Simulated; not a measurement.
Reactions of ClH4NOSn, SMILES `[NH2][SnH]([OH])[Cl]`.

Program: an electronic-structure code. Geometries: PBE0-D4/def2-TZVP. ΔE: electronic, gas phase. CBS: MP2 limit from def2 TZ/QZ plus the TZ coupled-cluster correction, frozen cores. This one scheme is used for every species, atoms too. DFT in def2-TZVPP. B3LYP here is the variant with VWN-RPA as its local correlation; programs differ in this. Open shells (•) are unrestricted, without spin–orbit coupling. Spin–orbit coupling would lower the free atoms: a little for Cl, O; strongly for Sn. Elements past krypton have def2 core potentials. For Br, Sn outer-core shells are correlated without core-valence functions, so the limit isn't a true one: a few kJ/mol of doubt a bond, and 10 to 20 or more in all where bonds break to atoms. Scalar relativity is left out up to krypton. One conformer a species, not always the lowest.

```tsv
reaction	CCSD/CBS(def2) (eV)	HF/CBS(def2) (eV)	B3LYP-D4 (eV)
`[NH2][SnH]([OH])[Cl]` + CH₄ → `[CH3][SnH]([NH2])[OH]` + HCl	1.21	1.42	1.29
`[NH2][SnH]([OH])[Cl]` → `[OH]`• + `[NH2][SnH][Cl]`•	4.11	2.69	3.75
`[NH2][SnH]([OH])[Cl]` + H₂ → `[OH][SnH2][Cl]` + NH₃	-0.14	-0.32	-0.14
`[NH2][SnH]([OH])[Cl]` + CH₄ → `[CH3][SnH]([NH2])[Cl]` + H₂O	0.44	0.58	0.54
`[NH2][SnH]([OH])[Cl]` + H₂S → `[NH2][SnH]([OH])[SH]` + HCl	0.38	0.51	0.38
`[NH2][SnH]([OH])[Cl]` + HCl → `[OH][SnH]([Cl])[Cl]` + NH₃	-0.89	-1.00	-0.92
`[NH2][SnH]([OH])[Cl]` + propene → `[NH2][SnH2][OH]` + `C=CCCl`	1.83	1.90	1.80
`[NH2][SnH]([OH])[Cl]` → Cl• + 4 H• + N• + O• + Sn•	25.13	16.52	25.16
`[NH2][SnH]([OH])[Cl]` + `CO[Si]1(F)CO1` → `C[O][SnH]([OH])[Cl]` + `N[Si]1(F)CO1`	0.13	0.19	0.13
`[NH2][SnH]([OH])[Cl]` + HBr → `[OH][SnH]([Cl])[Br]` + NH₃	-1.05	-1.13	-1.05
```

(1) Give the CCSD(T)/CBS values in the same order. (An estimate is asked.)

Largest T1 diagnostic: 0.017, for `[NH2][SnH][Cl]`•.

## Answers

(1) The calculation gave: 1.20, 4.22, -0.09, 0.44, 0.36, -0.88, 1.82, 25.66, 0.12, -1.04 eV.

Wall times of runs on species here (2 to 11 atoms): PBE0-D4/def2-TZVPP single point (22 runs), 0.05 to 7.5 s each on 2 to 4 threads; B3LYP-D4/def2-TZVPP single point (22 runs), 0.1 to 11 s each on 2 to 4 threads; PBE0-D4/def2-TZVP relaxation (22 runs), 0.15 s to 2.1 min each on 2 to 4 threads, plus one NVIDIA H100 GPU for one of the runs; PBE0-D4/def2-TZVP vibrational analysis (18 runs), 0.15 s to 2.7 min each on 2 to 4 threads. They ran on various AMD EPYC, Arm Neoverse and Intel Xeon processors (where recorded). Some hosts and some GPUs were shared, so the times are rough. The program was a development build.
